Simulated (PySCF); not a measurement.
Isomers of C4H5F3O, one GFN2-xTB conformer each. Single-point energies are computed at PBE0/pcSseg-1 (PySCF, gas phase, no added dispersion term), electronic only.

```tsv
SMILES	GFN2-xTB relative energy (kcal/mol)
CCC(=O)C(F)(F)F	9.5
FC(F)(F)[C@@H]1CCO1	11.4
FCO/C=C\C(F)F	17.2
CC(=O)CC(F)(F)F	0.0
OC1(C(F)(F)F)CC1	11.8
CCC(F)(F)C(=O)F	6.0
C[C@@](F)(CF)C(=O)F	6.6
C[C@@H](F)[C@@H](F)C(=O)F	6.9
CO/C(F)=C/C(F)F	14.3
F/C=C/COC(F)F	18.1
```

Conformers: `[CH3:1][CH2:2][C:3](=[O:4])[C:5]([F:6])([F:7])[F:8]` with C1–C2–C3–O4 0°; `[F:1][CH2:2][O:3]/[CH:4]=[CH:5]\[CH:6]([F:7])[F:8]` with F1–C2–O3–C4 70°, C2–O3–C4–C5 -173°, C4–C5–C6–F7 -109°; `[CH3:1][C:2](=[O:3])[CH2:4][C:5]([F:6])([F:7])[F:8]` with C1–C2–C4–C5 -44°; `[OH:1][C:2]1([C:3]([F:4])([F:5])[F:6])[CH2:7][CH2:8]1` with H–O1–C2–C3 66°; `[CH3:1][CH2:2][C:3]([F:4])([F:5])[C:6](=[O:7])[F:8]` with C1–C2–C3–F4 180°, C2–C3–C6–O7 109°; `[CH3:1][C@@:2]([F:3])([CH2:4][F:5])[C:6](=[O:7])[F:8]` with C1–C2–C4–F5 167°, C1–C2–C6–O7 113°; `[CH3:1][C@@H:2]([F:3])[C@@H:4]([F:5])[C:6](=[O:7])[F:8]` with C1–C2–C4–F5 63°, C2–C4–C6–O7 107°; `[CH3:1][O:2]/[C:3]([F:4])=[CH:5]/[CH:6]([F:7])[F:8]` with C1–O2–C3–F4 0°, C3–C5–C6–F7 122°; `[F:1]/[CH:2]=[CH:3]/[CH2:4][O:5][CH:6]([F:7])[F:8]` with C2–C3–C4–O5 -10°, C3–C4–O5–C6 -76°, C4–O5–C6–F7 140°.

Question: What does PBE0/pcSseg-1 give for the same structures?

Answer: 
```tsv
SMILES	PBE0/pcSseg-1 E (Eh)	PBE0/pcSseg-1 (kcal/mol)	GFN2-xTB (kcal/mol)	point group
CC(=O)CC(F)(F)F	-529.61160	0.0	0.0	C1
CCC(F)(F)C(=O)F	-529.60633	3.3	6.0	C1
CCC(=O)C(F)(F)F	-529.60092	6.7	9.5	Cs
C[C@@](F)(CF)C(=O)F	-529.59646	9.5	6.6	C1
C[C@@H](F)[C@@H](F)C(=O)F	-529.59543	10.1	6.9	C1
OC1(C(F)(F)F)CC1	-529.57848	20.8	11.8	–
FC(F)(F)[C@@H]1CCO1	-529.57177	25.0	11.4	C1
F/C=C/COC(F)F	-529.55846	33.3	18.1	C1
FCO/C=C\C(F)F	-529.55807	33.6	17.2	C1
CO/C(F)=C/C(F)F	-529.55760	33.9	14.3	Cs
```

Both levels put the same isomer lowest; measured from each level's own lowest isomer, the values differ by up to 19.6 kcal/mol (CO/C(F)=C/C(F)F: 14.3 against 33.9). As drawn, the lowest has a C=O bond, which the highest lacks; the highest has a C=C bond outside aromatic rings, which the lowest lacks. Neighbours under 2.5 kcal/mol apart (C[C@@](F)(CF)C(=O)F and C[C@@H](F)[C@@H](F)C(=O)F; F/C=C/COC(F)F and FCO/C=C\C(F)F; FCO/C=C\C(F)F and CO/C(F)=C/C(F)F) can change places with a better method, another conformer or zero-point energy.

Question: Which frontier levels, dipoles and rotational constants go with these structures?

Answer: 
```
                   SMILES  HOMO (eV, PBE0/pcSseg-1)  LUMO (eV)  dipole (D)       A, B, C (MHz)
          CC(=O)CC(F)(F)F                     -7.85      -0.90        1.76    3623, 1404, 1257
          CCC(F)(F)C(=O)F                     -9.42      -1.33        2.87    2316, 1874, 1642
          CCC(=O)C(F)(F)F                     -8.35      -1.56        2.76    3501, 1413, 1240
      C[C@@](F)(CF)C(=O)F                     -9.30      -0.84        4.35    2233, 1917, 1638
C[C@@H](F)[C@@H](F)C(=O)F                     -9.21      -1.21        3.13    2942, 1564, 1240
         OC1(C(F)(F)F)CC1                     -8.26       1.33        2.16    2966, 1909, 1651
      FC(F)(F)[C@@H]1CCO1                     -7.93       1.27        3.10    3769, 1633, 1496
            F/C=C/COC(F)F                     -7.85      -0.03        2.60   3878, 1055, 885.5
            FCO/C=C\C(F)F                     -7.72      -0.31        3.50  5138, 820.6, 784.1
          CO/C(F)=C/C(F)F                     -7.22       0.29        4.44  5209, 920.4, 912.0
```

Cost: 10 timed runs behind this (PBE0/pcSseg-1 NMR shielding; inputs of 13 atoms) needed 14 to 56 s of wall time each (median 29 s), on one thread of various Arm Neoverse and Intel Xeon processors (where recorded). Some hosts were shared, so the times are rough.
